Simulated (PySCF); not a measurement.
## Removal energies of Es⁸¹⁺ from EOM-IP-GCCSD

Reference: closed-shell Es⁸¹⁺, [Ar]; one electron is removed. Calculated with PySCF 2.14, two-component X2C-1e with screened spin-orbit coupling, an uncontracted even-tempered set (17 s from 12 bohr⁻², ratio 2.6; 15 p from 15 bohr⁻², ratio 2.6; 5 d from 16 bohr⁻², ratio 2.8; 3 f from 230 bohr⁻², ratio 2.8); frozen [Ne]; the 60 highest virtual spinors dropped; of the others 54 kept and the rest restored at second order. No Breit or QED terms. Binding energies in eV.

```
level  Koopmans
3s1/2   13434.2
3p1/2   13085.9
3p3/2   11578.9
```

How does correlation move these levels?

3s1/2: second order 13419.7, EOM-CCSD 13398.8; 3p1/2: second order 13084.7, EOM-CCSD 13084.5; 3p3/2: second order 11580.5, EOM-CCSD 11580.8.

One-hole weights below 0.9, a sign of mixing with satellites: 3s1/2 (0.71).

For comparison, the ionisation energy of Es⁸¹⁺ is 11570 ± 160 eV (theoretical estimate listed by NIST; NIST Atomic Spectra Database, ionization energies).
